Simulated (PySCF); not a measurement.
C6H14NO2P.
SMILES with atom numbers: `[CH3:1][N:2]([CH3:3])[P:4]1(=[O:5])[CH2:6][CH2:7][O:8][CH2:9][CH2:10]1`

Geometry (GFN2-xTB, Å), atoms numbered from 1 in this order:
```xyz
24
C6H14NO2P angstrom
C     -2.416   -1.038    0.304
N     -1.506    0.062    0.575
C     -2.204    1.337    0.566
P     -0.172    0.061   -0.498
O     -0.479    0.247   -1.925
C      0.733   -1.488   -0.114
C      2.132   -1.308   -0.705
O      2.847   -0.250   -0.119
C      2.339    1.019   -0.448
C      0.982    1.308    0.196
H     -3.201   -1.039    1.063
H     -1.872   -1.978    0.363
H     -2.883   -0.960   -0.685
H     -1.503    2.132    0.814
H     -2.989    1.313    1.323
H     -2.659    1.557   -0.408
H      0.786   -1.643    0.963
H      0.246   -2.337   -0.596
H      2.038   -1.145   -1.790
H      2.740   -2.200   -0.532
H      2.238    1.112   -1.541
H      3.090    1.732   -0.099
H      0.661    2.313   -0.081
H      1.041    1.214    1.279
```

Definitions: NICS(0) = −σiso at the ring centroid; NICS(1) = −σiso and NICS(1)zz = −σzz at ±1 Å along the ring normal z. Level: GIAO PBE0/pcSseg-1 (PySCF, non-relativistic, gas phase) on the GFN2-xTB geometry, one conformer.

Ring bond lengths (Å), with Mayer bond orders in brackets: P4–C6 1.835 (0.94), C6–C7 1.529 (1.02), C7–O8 1.405 (0.94), O8–C9 1.406 (0.94), C9–C10 1.529 (1.02), C10–P4 1.835 (0.94).

Question: What do the NICS probes read (ppm)?

Answer: 
```tsv
ring	type	NICS(0)	NICS(1), two faces	NICS(1)zz, two faces	rms pucker (Å)	centre to ring atoms, mean (Å)
P4–C6–C7–O8–C9–C10	6-membered ring with O and P; formal bonds all single	-2.1	-2.2 / -1.5	2.9 / 3.6	0.27	1.51
```

Question: What can be read from them?

Answer: 
- P4–C6–C7–O8–C9–C10: mean NICS(1)zz 3.3 ppm, deshielded. P4, C6, C7, C9, C10 have four or more neighbours, and the NICS criterion for π rings isn't applied. A hydrogen on C9, outside the ring, lies only 1.39 Å from a NICS(1) probe, which then mostly feels that atom.

Question: What field does 9.4 T along the ring normal induce along that normal at the first NICS(1) probe listed for ring P4–C6–C7–O8–C9–C10, 1 Å off the ring?

Answer: NICSzz × B0 = 2.9 ppm × 9.4 T = 27 μT, along the applied field.

Question: List the ring angles and the Hirshfeld charges of the ring atoms.

Answer: 
- P4–C6–C7–O8–C9–C10: P4 100.6° (+0.446 e), C6 105.7° (-0.124 e), C7 113.1° (+0.004 e), O8 113.5° (-0.146 e), C9 113.1° (+0.004 e), C10 105.7° (-0.124 e); sum 651.7° against 720° for a flat convex ring.

Question: How shielded are the nuclei of the rings and their hydrogens (means over atoms taken as equivalent)?

Answer: 
```csv
atoms,environment,σ isotropic (ppm),"principal values of the symmetric part, first atom (ppm)"
P4,phosphoryl phosphorus,299.9,"195.0, 259.7, 445.0"
C6 (×2),sp3 carbon bound to phosphorus,153.7,"145.3, 155.2, 160.6"
C7 (×2),sp3 carbon bound to oxygen,118.4,"89.0, 97.7, 168.5"
O8,cyclic ether oxygen,282.3,"228.2, 295.8, 322.7"
H17 (×2),methylene hydrogen,30.12,"26.4, 29.1, 34.8"
H18 (×2),methylene hydrogen,30.08,"25.5, 29.7, 35.0"
H19 (×2),methylene hydrogen,27.75,"23.3, 27.7, 32.3"
H20 (×2),methylene hydrogen,27.30,"21.7, 26.8, 33.5"
```

The PBE0/pcSseg-1 NMR shielding run behind this (24 atoms in its input) took 2.9 min (wall time) on one thread (processor not recorded).
